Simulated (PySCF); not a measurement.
## Finite-field polarisability of At⁻ (astatine, charge -1)

[Rn], closed-shell 1S. Computed with PySCF 2.14 in x2c-TZVPPall with one added diffuse shell each of s, p, d, f type (12s8p7d4f, 99 functions), with scalar relativity by spin-free X2C-1e. Frozen: [Xe] 4f14 5d10. Energy changes in a uniform field (μhartree):

| axis | F (au) | HF | MP2 | CCSD | CCSD(T) |
| --- | --- | --- | --- | --- | --- |
| x | 0.0018 | -104.853 | -112.388 | -112.156 | -114.094 |
| x | 0.0036 | -419.527 | -449.684 | -448.764 | -456.520 |

Question: Derive α along x at CCSD(T) from the two fields.

Answer: With ΔE = −αF²/2 − γF⁴/24, α = −(16 ΔE(F) − ΔE(2F))/(6F²) = 70.42 bohr³.

Question: And the mean polarisability at each level?

Answer: HF 64.72, MP2 69.37, CCSD 69.23, CCSD(T) 70.42 bohr³.

The polarisability of an anion needs two sets of diffuse s and p functions; this basis lacks them, so these values show the method and not the converged property.
